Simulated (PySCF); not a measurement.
CF$_{3}$, charge +1, singlet, geometry from GFN2-xTB (a state made from the parent by changing its charge). Base run: PySCF with PBE/6-31G*.

Here is a job for PySCF.
```python
from pyscf import gto, scf, dft

mol = gto.M(
    atom='''
F    -0.60879721    1.07665952    0.03086995
C    -0.00000000    0.00000000    0.00000000
F    -0.62832655   -1.06492312   -0.04390022
F     1.23712376   -0.01173641    0.01303027
''',
    basis='6-31g*',
    charge=1,
    verbose=4,
)

mf = dft.RKS(mol)
mf.xc = 'pbe'
mf.kernel()
mo_i, mo_e, stable_i, stable_e = mf.stability(internal=True, external=True, return_status=True, nroots=6, tol=1e-6)
print('internally stable:', stable_i, ' externally stable:', stable_e)
if not stable_e:
    umf = mf.to_uhf() if not hasattr(mf, 'xc') else mf.to_uks()
    umf.scf_summary = {}
    umf.kernel(umf.make_rdm1(mo_e, umf.mo_occ))
mf.analyze()
```

The bond that is stretched is that between atoms 1 and 2. A test that says stable can miss a lower solution.

Variants of this job, named by their change:

```csv
change,ΔE vs base (kcal/mol),<S^2>,HOMO-LUMO gap (eV),stability test says,outcome
base,0.000,0.000,7.70,stable,converged
bond × 1.25,32.09,0.000,5.38,stable,converged
bond × 1.5,82.2,0.000,2.80,stable,converged
bond × 1.8,127.6,0.000,0.48,external instability,converged
bond × 2.2,-,-,-,-,not converged
bond × 3.0,-,-,-,-,not converged
```

Where a bond breaks into two radicals, a solution with restricted orbitals usually stops being the lowest and lies too high; an unrestricted one lies lower at the price of spin contamination, which <S^2> shows.
